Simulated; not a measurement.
Species: Se II. Configuration: [Ar] 3d10 4s2 4p1 5s2 (not the ground configuration). All-electron calculation, scalar-relativistic Kohn-Sham, r2SCAN, spin-polarised, spherical densities, finite nucleus; open shells are filled with parallel spins first; meta-GGA in the generalised Kohn-Sham scheme; Fermi nuclear charge, rms radius 4.14 fm. Program: a radial shooting solver on a logarithmic mesh with Libxc functionals.

Unscreened Slater integrals over Kohn-Sham orbitals (eV). They are taken over the spin-up orbitals. Empty in this configuration: 4d.

F0(5s,5s): 5.7364
F0(5s,4p): 7.0508
G1(5s,4p): 0.64121
F0(5s,4s): 7.1809
G0(5s,4s): 0.37625
F0(5s,3d): 7.6933
G2(5s,3d): 0.21375
F0(5s,4d): 6.3694
G2(5s,4d): 2.2065
F0(4p,4p): 12.711
F2(4p,4p): 6.7269
F0(4p,4s): 13.601
G1(4p,4s): 9.1295
F0(4p,3d): 16.435
F2(4p,3d): 3.5534
G1(4p,3d): 1.2525
G3(4p,3d): 1.1391
F0(4p,4d): 9.2400
F2(4p,4d): 4.0404
G1(4p,4d): 4.5776
G3(4p,4d): 2.7570
F0(4s,4s): 14.742
F0(4s,3d): 18.673
G2(4s,3d): 1.7189
F0(4s,4d): 9.5397
G2(4s,4d): 2.8145
F0(3d,3d): 39.877
F2(3d,3d): 18.961
F4(3d,3d): 11.902
F0(3d,4d): 10.462
F2(3d,4d): 1.3569
F4(3d,4d): 0.54083
G0(3d,4d): 0.49015
G2(3d,4d): 0.49436
G4(3d,4d): 0.35783
F0(4d,4d): 7.6622
F2(4d,4d): 3.8485
F4(4d,4d): 2.4912

Derived for the open shells (J is the average intra-shell exchange parameter used in DFT+U). 4p: J = F2/5 = 1.345 eV.

The calculation behind this took 0.28 s of wall time on one thread (processor not recorded).
